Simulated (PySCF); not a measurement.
From one molecule to another.

First species: Ni(CS)3(CO), C₄NiOS₃ (singlet state).
SMILES: `[O+]#[C-]->[Ni](<-[C-]#[S+])(<-[C-]#[S+])<-[C-]#[S+]`

Second species: Zr(OSiMe3)F3, C3H9F3OSiZr (singlet state).
Bonds: Zr1–O2, Zr1–F16, Zr1–F17, Zr1–F18, O2–Si3, Si3–C4, Si3–C5, Si3–C6. Hydrogens: H7, H8, H9 on C4; H10, H11, H12 on C5; H13, H14, H15 on C6.

Levels: wB97X-D/def2-SVPD for dipole moment, HOMO energy, LUMO energy, HOMO–LUMO gap and static isotropic polarisability; TDDFT wB97X-D/def2-SVPD for lowest singlet excitation; TDA wB97X-D/def2-SVPD for lowest triplet excitation (Tamm–Dancoff); PBE0-D3(BJ)/def2-SVP for rotational constant A and rotational constant C. Geometries: PBE0-D3(BJ)/def2-SVP. Each structure is a single optimised conformer of the isolated species (atoms past krypton carry core potentials, spin–orbit coupling is left out). Electronic properties by PySCF.

Values for the first species:

```
Dipole moment                            : 1.06 D
HOMO energy                              : -8.74 eV
LUMO energy                              : -0.41 eV
HOMO–LUMO gap                            : 8.33 eV
Lowest singlet excitation                : 3.25 eV
Lowest triplet excitation (Tamm–Dancoff) : 2.77 eV
Static isotropic polarisability          : 163.4 au
Rotational constant A                    : 0.618 GHz
Rotational constant C                    : 0.488 GHz
```

(1) Estimate the same properties for the second species, and the change in each.

## Answers

(1) 
```tsv
property	first	second	second less first
dipole moment	1.06 D	3.22 D	+2.16 D
HOMO energy	-8.74 eV	-10.53 eV	-1.79 eV
LUMO energy	-0.41 eV	1.06 eV	+1.47 eV
HOMO–LUMO gap	8.33 eV	11.59 eV	+3.26 eV
lowest singlet excitation	3.25 eV	7.44 eV	+4.19 eV
lowest triplet excitation (Tamm–Dancoff)	2.77 eV	7.18 eV	+4.41 eV
static isotropic polarisability	163.4 au	99.5 au	-63.9 au
rotational constant A	0.618 GHz	1.458 GHz	+0.840 GHz
rotational constant C	0.488 GHz	0.473 GHz	-0.015 GHz
```

On the first: The principal polarisabilities are 127.5, 180.3 and 182.4 au; their mean is the isotropic value. The vertical singlet–triplet gap S1 − T1 is 0.48 eV (TDDFT singlet less Tamm–Dancoff triplet).

On the second: In wavenumbers S1 is 60000 cm⁻¹ (1 eV = 8065.54 cm⁻¹). The principal polarisabilities are 94.2, 94.4 and 110.0 au; their mean is the isotropic value. Atoms past krypton carry effective core potentials; spin–orbit coupling is left out.

Wall time of the runs with 9 to 18 atoms in the input: TDDFT wB97X-D/def2-SVPD (2 runs), 68 s to 5.6 min each; PBE0-D3(BJ)/def2-SVP geometry optimisation (2 runs), 2.6 to 38 min each. They ran on one thread of Arm Neoverse V2 or Intel Xeon at 2.5 GHz. This isn't a like-for-like benchmark. The hosts were shared with other jobs, which can slow a run.
